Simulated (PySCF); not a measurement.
How a change of structure moves an absorption spectrum

Computed with TDDFT CAM-B3LYP/def2-SVPD, vertical, gas phase, core orbitals frozen in the response (PySCF). Geometries: GFN2-xTB; one conformer of each isolated species. Triplets are in the Tamm–Dancoff approximation.

Parent: `Cc1cpccn1`, with lowest singlet excitation energy 4.26 eV, mean static polarisability 86.8 au, S1–T1 gap 0.77 eV, lowest triplet energy 3.49 eV. Its spectrum: 291 nm (f 0.010); 254 nm (f 0.027); 251 nm (f 0.000); 233 nm (f 0.008); 226 nm (f 0.065).

Shifts from the parent:

| change | SMILES | Δ S1 (eV) | Δ α (au) | Δ S1−T1 (eV) | Δ T1 (eV) |
| --- | --- | --- | --- | --- | --- |
| H replaced by F | Cc1cpc(F)cn1 | +0.02 | +0.8 | +0.22 | -0.20 |
| H replaced by CHO | Cc1cpc(C=O)cn1 | -0.71 | +17.2 | -0.29 | -0.42 |
| CH3 replaced by CF3 | FC(F)(F)c1cpccn1 | +0.07 | +0.8 | +0.12 | -0.05 |
| CH3 replaced by vinyl | C=Cc1cpccn1 | -0.15 | +16.1 | +0.24 | -0.39 |
| H replaced by Cl | Cc1cpc(Cl)cn1 | 0.00 | +15.7 | +0.26 | -0.26 |

Predict the same shifts for this change: CH3 replaced by CN (`N#Cc1cpccn1`).

Δ lowest singlet excitation energy -0.05 eV, Δ mean static polarisability +3.6 au, Δ S1–T1 gap +0.08 eV, Δ lowest triplet energy -0.13 eV. Spectrum: 294 nm (f 0.008); 259 nm (f 0.003); 258 nm (f 0.026); 236 nm (f 0.006); 232 nm (f 0.056). S1 falls most with H replaced by CHO (-0.71 eV), and it rises most with CH3 replaced by CF3 (+0.07 eV). S1 is simply the lowest singlet of each species and needn't be the same kind of state throughout. Over these 6 changes the shifts of S1 and of the HOMO–LUMO gap correlate with r = 0.58.

Run times: 7 timed runs behind this (TDDFT CAM-B3LYP/def2-SVPD; inputs of 11 to 15 atoms) needed 27 s to 3 min of wall time each (median 1.8 min), on one thread of Arm Neoverse V1 or Intel Xeon Platinum 8488C (where recorded). Some hosts were shared with other jobs.
